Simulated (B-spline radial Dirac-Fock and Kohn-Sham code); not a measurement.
**X-ray form factors of curium in several charge states**

These are calculated numbers from a radial atomic solver; the model is Dirac-Fock densities.

Configurations: Cm¹⁴⁺ [Xe] 4f14 5d10 5f1 6s2 6p1; Cm¹⁶⁺ [Xe] 4f14 5d10 6s2; Cm¹⁹⁺ [Xe] 4f14 5d9; Cm²²⁺ [Xe] 4f14 5d6; Cm²⁶⁺ [Xe] 4f14 5d2. The first column is f₀ of Cm¹⁴⁺, the others are differences from it.

```
s (Å⁻¹)   Cm¹⁴⁺  Δ Cm¹⁶⁺  Δ Cm¹⁹⁺  Δ Cm²²⁺  Δ Cm²⁶⁺
      0  82.000   -2.000   -5.000   -8.000  -12.000
    0.1  80.493   -1.771   -4.493   -7.332  -11.140
    0.2  76.373   -1.211   -3.221   -5.615   -8.891
    0.3  70.622   -0.595   -1.746   -3.522   -6.040
    0.4  64.314   -0.148   -0.578   -1.696   -3.381
    0.5  58.234   +0.064   +0.070   -0.470   -1.389
    0.7  48.035   +0.068   +0.215   +0.347   +0.421
    0.9  40.447   -0.006   -0.017   +0.203   +0.510
    1.1  34.678   -0.019   -0.070    0.000   +0.142
    1.4  27.999   -0.014   -0.013   -0.102   -0.215
```
